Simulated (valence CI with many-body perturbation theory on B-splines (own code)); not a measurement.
## E1 transitions of Rn³⁺

Level of theory: valence CI with perturbative core correlation (CI+MBPT): five valence electrons over a frozen Dirac-Fock core [Xe] 4f14 5d10, a basis of 11 s, 11 p, 10 d, 8 f, 5 g, 2 h functions for each j, with the one-electron correlation potential Σ1, the two-electron term Σ2, the three-electron term Σ3, Breit, model QED; selected CI, second order for the rest, scaled by the run's own slope (own B-spline code, finite nucleus).

No measured spectrum was set against this ion. As an estimate, levels hold to about 250 cm⁻¹ or 0.2 % of their energy and the worst to 1 %, as in measured heavy ions of charge 2 to 7; those with d or f electrons hold less well. Among the levels kept, up to 2600 cm⁻¹ of a level comes from second order outside the variational space, and about a tenth of that is noise between levels of different J, which matters for small intervals.

Lines 251 to 300 of 597 in falling wavelength, among levels below 262462 cm⁻¹, chosen from the strongest by gf and those to the six lowest levels. Wavelengths and rates use the calculated energies, so an error of 300 cm⁻¹ moves a line at 2627 Å by 0.79 % and its rate by three times that or more. Electric multipoles are in the length gauge, E1 and E2 with the static RPA response of the core. Weak lines are less certain than strong ones. Lines between different terms over intervals too small for the method are left out, as are lines whose strength nearly cancels. Where a level lies close to another of its J and parity, the split of strength between their lines is uncertain. The highest levels of a list are the least certain.

Levels are named by their leading jj configuration (3d3/2^4 stands for four electrons in 3d with j = 3/2), which in mixed levels can hold well under half, so a name can repeat and another be missing. Letters in brackets count levels of one name in rising energy.

| λ vac (Å) | Upper | Lower | A (s⁻¹) | S (a.u.) with core polarisation | S without |
| --- | --- | --- | --- | --- | --- |
| 2627 | (6s^2 6p1/2 6p3/2 8s) J=5/2 | (6s^2 6p1/2 6p3/2 7p3/2) J=7/2 | 2.59e+08 | 1.39e+01 | 1.38e+01 |
| 2621 | (6s^2 6p1/2 6p3/2 7d5/2) J=5/2 [a] | (5f7/2 6s^2 6p1/2 6p3/2) J=3/2 | 9.75e+07 | 5.20e+00 | 5.34e+00 |
| 2620 | (6s^2 6p1/2^2 6g7/2) J=7/2 | (6s^2 6p1/2^2 6f5/2) J=5/2 | 3.94e+07 | 2.80e+00 | 2.79e+00 |
| 2611 | (6s^2 6p1/2 6p3/2 8s) J=3/2 [b] | (6s^2 6p1/2 6p3/2 7p3/2) J=3/2 [b] | 2.96e+08 | 1.04e+01 | 1.04e+01 |
| 2609 | (6s^2 6p1/2 6p3/2 7p1/2) J=5/2 | (6s^2 6p1/2 6p3/2 6d3/2) J=7/2 | 1.67e+08 | 8.76e+00 | 8.77e+00 |
| 2570 | (6s^2 6p1/2 6p3/2 8s) J=5/2 | (5f7/2 6s^2 6p1/2 6p3/2) J=3/2 | 5.71e+07 | 2.87e+00 | 2.87e+00 |
| 2569 | (6s^2 6p1/2 6p3/2 7d5/2) J=3/2 [b] | (6s^2 6p1/2 6p3/2 7p3/2) J=1/2 [b] | 3.35e+08 | 1.12e+01 | 1.14e+01 |
| 2554 | (6s^2 6p1/2^2 7f5/2) J=5/2 | (6s^2 6p3/2^2 6d3/2) J=3/2 [a] | 3.71e+07 | 1.83e+00 | 1.80e+00 |
| 2549 | (5f7/2 6s^2 6p1/2 6p3/2) J=7/2 [b] | (6s^2 6p1/2 6p3/2 6d3/2) J=7/2 | 3.30e+07 | 2.16e+00 | 2.38e+00 |
| 2544 | (6s^2 6p1/2 6p3/2 7p1/2) J=3/2 [a] | (6s^2 6p1/2 6p3/2 6d3/2) J=5/2 | 2.07e+08 | 6.73e+00 | 6.77e+00 |
| 2544 | (6s^2 6p1/2 6p3/2 7p1/2) J=3/2 [b] | (6s^2 6p1/2 6p3/2 6d5/2) J=5/2 [a] | 8.59e+07 | 2.79e+00 | 2.83e+00 |
| 2544 | (6s^2 6p1/2^2 7d3/2) J=3/2 | (6s^2 6p1/2^2 7p3/2) J=3/2 | 9.18e+07 | 2.98e+00 | 3.04e+00 |
| 2522 | (6s^2 6p1/2 6p3/2 7d5/2) J=1/2 | (6s^2 6p1/2 6p3/2 7p3/2) J=1/2 [b] | 4.92e+08 | 7.79e+00 | 7.92e+00 |
| 2521 | (6s^2 6p3/2^2 7p3/2) J=1/2 | (6s^2 6p3/2^2 7s) J=3/2 | 3.42e+08 | 5.41e+00 | 5.56e+00 |
| 2520 | (6s^2 6p1/2^2 9d5/2) J=5/2 | (6s^2 6p1/2^2 8p3/2) J=3/2 | 7.64e+07 | 3.62e+00 | 3.69e+00 |
| 2518 | (5f7/2 6s^2 6p3/2^2) J=3/2 | (6s^2 6p3/2^2 6d5/2) J=1/2 | 6.14e+07 | 1.94e+00 | 2.16e+00 |
| 2517 | (6s^2 6p1/2^2 7f5/2) J=5/2 | (6s^2 6p1/2^2 7d3/2) J=3/2 | 1.02e+08 | 4.83e+00 | 4.78e+00 |
| 2515 | (6s^2 6p1/2 6p3/2 7p3/2) J=7/2 | (6s^2 6p1/2 6p3/2 7s) J=5/2 [b] | 1.57e+08 | 9.83e+00 | 1.00e+01 |
| 2509 | (6s^2 6p1/2 6p3/2 7d3/2) J=1/2 [a] | (6s^2 6p1/2 6p3/2 7p3/2) J=1/2 [a] | 1.56e+08 | 2.43e+00 | 2.46e+00 |
| 2501 | (6s^2 6p1/2 6p3/2 7d3/2) J=7/2 | (6s^2 6p1/2 6p3/2 7p3/2) J=7/2 | 2.02e+08 | 1.25e+01 | 1.26e+01 |
| 2499 | (6s^2 6p3/2^2 7p3/2) J=5/2 | (6s^2 6p3/2^2 7s) J=3/2 | 2.38e+08 | 1.10e+01 | 1.13e+01 |
| 2488 | (6s^2 6p1/2 6p3/2 7p3/2) J=3/2 [b] | (6s^2 6p1/2 6p3/2 7s) J=5/2 [b] | 8.36e+07 | 2.54e+00 | 2.59e+00 |
| 2475 | (6s^2 6p1/2 6p3/2 7p3/2) J=5/2 [a] | (6s^2 6p1/2 6p3/2 7s) J=3/2 [a] | 4.30e+08 | 1.93e+01 | 1.99e+01 |
| 2467 | (6s^2 6p1/2 6p3/2 7d3/2) J=5/2 [a] | (6s^2 6p1/2 6p3/2 7p3/2) J=5/2 [a] | 1.01e+08 | 4.49e+00 | 4.57e+00 |
| 2464 | (6s^2 6p1/2 6p3/2 8s) J=3/2 [a] | (6s^2 6p1/2 6p3/2 7p1/2) J=3/2 [b] | 6.97e+07 | 2.06e+00 | 2.04e+00 |
| 2463 | (6s^2 6p1/2^2 7p3/2) J=3/2 | (6s^2 6p1/2^2 7s) J=1/2 | 5.08e+08 | 1.50e+01 | 1.55e+01 |
| 2461 | (6s^2 6p1/2 6p3/2 7p1/2) J=5/2 | (6s^2 6p1/2 6p3/2 6d5/2) J=7/2 [a] | 5.80e+07 | 2.56e+00 | 2.57e+00 |
| 2460 | (6s^2 6p1/2 6p3/2 6f7/2) J=3/2 | (6s^2 6p3/2^2 7s) J=1/2 | 8.08e+07 | 2.37e+00 | 2.45e+00 |
| 2451 | (6s^2 6p3/2^2 7p3/2) J=5/2 | (6s^2 6p3/2^2 7s) J=5/2 | 2.58e+08 | 1.13e+01 | 1.15e+01 |
| 2451 | (5f5/2 6s^2 6p1/2 6p3/2) J=7/2 [b] | (6s^2 6p1/2 6p3/2 6d5/2) J=9/2 | 5.11e+07 | 2.97e+00 | 3.01e+00 |
| 2450 | (6s^2 6p1/2 6p3/2 7d5/2) J=5/2 [b] | (6s^2 6p1/2 6p3/2 7p3/2) J=5/2 [b] | 2.91e+08 | 1.27e+01 | 1.29e+01 |
| 2430 | (6s^2 6p1/2 6p3/2 7p3/2) J=7/2 | (6s^2 6p1/2 6p3/2 7s) J=5/2 [a] | 3.00e+08 | 1.70e+01 | 1.78e+01 |
| 2429 | (6s^2 6p3/2^2 7p3/2) J=7/2 | (6s^2 6p3/2^2 7s) J=5/2 | 4.30e+08 | 2.44e+01 | 2.53e+01 |
| 2418 | (6s^2 6p1/2 6p3/2 7d5/2) J=7/2 [b] | (6s^2 6p1/2 6p3/2 7p3/2) J=5/2 [b] | 6.28e+08 | 3.50e+01 | 3.57e+01 |
| 2413 | (6s^2 6p1/2 6p3/2 7p3/2) J=3/2 [a] | (6s^2 6p1/2 6p3/2 7s) J=3/2 [a] | 8.78e+07 | 2.44e+00 | 2.55e+00 |
| 2406 | (6s^2 6p1/2 6p3/2 7d5/2) J=9/2 | (6s^2 6p1/2 6p3/2 7p3/2) J=7/2 | 7.36e+08 | 5.06e+01 | 5.16e+01 |
| 2405 | (6s^2 6p1/2 6p3/2 7p3/2) J=3/2 [b] | (6s^2 6p1/2 6p3/2 7s) J=5/2 [a] | 6.94e+07 | 1.91e+00 | 1.98e+00 |
| 2404 | (6s^2 6p1/2 6p3/2 7d3/2) J=3/2 [b] | (6s^2 6p1/2 6p3/2 7p3/2) J=3/2 [b] | 6.92e+07 | 1.90e+00 | 1.93e+00 |
| 2400 | (6s^2 6p3/2^2 7p3/2) J=3/2 [a] | (6s^2 6p3/2^2 6d3/2) J=3/2 [a] | 7.48e+07 | 2.04e+00 | 2.09e+00 |
| 2397 | (6s^2 6p1/2 6p3/2 8p3/2) J=3/2 [b] | (6s^2 6p3/2^2 7s) J=1/2 | 9.63e+07 | 2.62e+00 | 2.70e+00 |
| 2394 | (6s^2 6p1/2 6p3/2 7d5/2) J=7/2 [a] | (6s^2 6p1/2 6p3/2 7p3/2) J=5/2 [a] | 7.57e+08 | 4.10e+01 | 4.18e+01 |
| 2392 | (6s^2 6p1/2 6p3/2 7d5/2) J=5/2 [a] | (6s^2 6p1/2 6p3/2 7p3/2) J=3/2 [a] | 1.80e+08 | 7.30e+00 | 7.43e+00 |
| 2388 | (6s^2 6p1/2 6p3/2 7p3/2) J=1/2 [a] | (6s^2 6p1/2 6p3/2 7s) J=1/2 | 3.06e+08 | 4.11e+00 | 4.23e+00 |
| 2386 | (6s^2 6p1/2^2 7d5/2) J=5/2 | (6s^2 6p1/2^2 7p3/2) J=3/2 | 8.64e+08 | 3.48e+01 | 3.55e+01 |
| 2386 | (6s^2 6p1/2 6p3/2 7d5/2) J=3/2 [a] | (6s^2 6p1/2 6p3/2 7p3/2) J=1/2 [a] | 3.06e+08 | 8.21e+00 | 8.34e+00 |
| 2379 | (6s^2 6p1/2 6p3/2 7p3/2) J=1/2 [a] | (6s^2 6p1/2 6p3/2 7s) J=3/2 [a] | 2.05e+08 | 2.73e+00 | 2.83e+00 |
| 2377 | (6s^2 6p1/2 6p3/2 7p3/2) J=3/2 [b] | (6s^2 6p1/2 6p3/2 7s) J=3/2 [b] | 3.70e+08 | 9.82e+00 | 1.01e+01 |
| 2372 | (6s^2 6p1/2^2 8d5/2) J=5/2 | (6s^2 6p1/2 6p3/2 7p3/2) J=5/2 [a] | 4.49e+07 | 1.77e+00 | 1.81e+00 |
| 2361 | (6s^2 6p1/2 6p3/2 7d3/2) J=1/2 [b] | (6s^2 6p1/2 6p3/2 7p3/2) J=3/2 [b] | 1.63e+08 | 2.12e+00 | 2.17e+00 |
| 2352 | (6s^2 6p1/2 6p3/2 7d5/2) J=5/2 [b] | (6s^2 6p1/2 6p3/2 7p3/2) J=3/2 [b] | 4.41e+08 | 1.70e+01 | 1.73e+01 |

The run behind this took 11 min of wall time on one thread of Intel Xeon at 2.3 GHz. The host was shared with other jobs.
